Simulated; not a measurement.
Consider the redistribution: `[CH3][Al]([NH2])[OH]` + `O[Si]S` → `[CH3][Al]([OH])[SH]` + `N[Si]O`.

Computed with an electronic-structure code on PBE0-D4/def2-TZVP structures; ΔE is electronic, products minus reactants. CBS: MP2 limit from def2 TZ/QZ plus the TZ coupled-cluster correction, frozen cores. This one scheme is used for every species. Functionals use def2-TZVPP. B3LYP here is the variant with VWN-RPA as its local correlation; programs differ in this. HSE06 is defined as in plane-wave codes. Each species was taken in one conformer, which may not be the lowest.

```json
{"level": "LDA (SPW92)", "ΔE (kJ/mol)": "-34.5", "difference from CCSD(T)/CBS": "1.4"}
{"level": "revPBE-D4", "ΔE (kJ/mol)": "-30.6", "difference from CCSD(T)/CBS": "5.3"}
{"level": "PBE0-D4", "ΔE (kJ/mol)": "-36.0", "difference from CCSD(T)/CBS": "-0.1"}
{"level": "BHLYP-D4", "ΔE (kJ/mol)": "-37.2", "difference from CCSD(T)/CBS": "-1.3"}
{"level": "ωB97X-V", "ΔE (kJ/mol)": "-38.8", "difference from CCSD(T)/CBS": "-2.9"}
{"level": "revPBE", "ΔE (kJ/mol)": "-31.0", "difference from CCSD(T)/CBS": "4.9"}
{"level": "B3LYP", "ΔE (kJ/mol)": "-32.6", "difference from CCSD(T)/CBS": "3.3"}
{"level": "r2SCANh", "ΔE (kJ/mol)": "-36.4", "difference from CCSD(T)/CBS": "-0.5"}
{"level": "HSE06", "ΔE (kJ/mol)": "-36.1", "difference from CCSD(T)/CBS": "-0.2"}
{"level": "MP2/def2-SVP", "ΔE (kJ/mol)": "-40.3", "difference from CCSD(T)/CBS": "-4.4"}
{"level": "CCSD(T)/def2-SVP", "ΔE (kJ/mol)": "-38.1", "difference from CCSD(T)/CBS": "-2.2"}
{"level": "HF/def2-TZVPP", "ΔE (kJ/mol)": "-43.2", "difference from CCSD(T)/CBS": "-7.3"}
{"level": "SCS-MP2/def2-TZVPP", "ΔE (kJ/mol)": "-37.3", "difference from CCSD(T)/CBS": "-1.4"}
{"level": "HF/def2-QZVPP", "ΔE (kJ/mol)": "-42.8", "difference from CCSD(T)/CBS": "-6.9"}
{"level": "MP2/def2-QZVPP", "ΔE (kJ/mol)": "-36.9", "difference from CCSD(T)/CBS": "-1.0"}
{"level": "SCS-MP2/def2-QZVPP", "ΔE (kJ/mol)": "-36.7", "difference from CCSD(T)/CBS": "-0.8"}
{"level": "CCSD(T)/CBS", "ΔE (kJ/mol)": "-35.9", "difference from CCSD(T)/CBS": "0"}
```

Problem. What do rigid-rotor, harmonic-oscillator terms from PBE0-D4/def2-TZVP frequencies (298.15 K, 1 bar) make of the CCSD(T)/CBS value? (Estimate.)

Solution. Computed: ΔZPE = +1.6 kJ/mol, ΔH = -34.8 kJ/mol, ΔS = -4 J/(mol·K), ΔG = -33.4 kJ/mol. Modes under 50 cm⁻¹ make the entropy rough.

Largest T1 diagnostic among the species: 0.015.

From PBE to PBE0 (25 % exact exchange), in def2-TZVPP and without D4, ΔE moves by −4.5 kJ/mol. In def2-TZVPP, CCSD(T) changes the Hartree–Fock value by +6.3 kJ/mol (the triples alone add +1.2 kJ/mol) and MP2 changes it by +5.6 kJ/mol. Leaving LDA and LC-ωPBE aside and taking each functional with its dispersion term where it has one, the values, not all of them listed here, spread over 11.1 kJ/mol, from PBE-QIDH to BLYP-D4.

CCSD(T)/CBS has its own doubt, a few kJ/mol and more with outer-core shells, so smaller differences from it don't rank the levels.

Wall-clock times of runs on species here (5 to 10 atoms): LC-wPBE/def2-TZVPP single point, 1.3 s on 2 threads; BLYP-D4/def2-TZVPP single point (4 runs), 1 to 2.8 s each on 2 threads; PBE0-D4/def2-TZVPP single point (4 runs), 1.7 to 5.5 s each on 2 threads; wB97X-V/def2-TZVPP single point (4 runs), 4 to 10 s each on 2 threads; CCSD(T)/def2-TZVPP single point (4 runs), 13 to 74 s each on 2 threads; CCSD(T)/def2-QZVPP single point (2 runs), 3.1 s to 9 min each on 2 threads, plus one NVIDIA H100 GPU for one of the runs. The processor was AMD EPYC 7R13 (where recorded). Some hosts and some GPUs were shared, so the times are rough. The program was a development build.
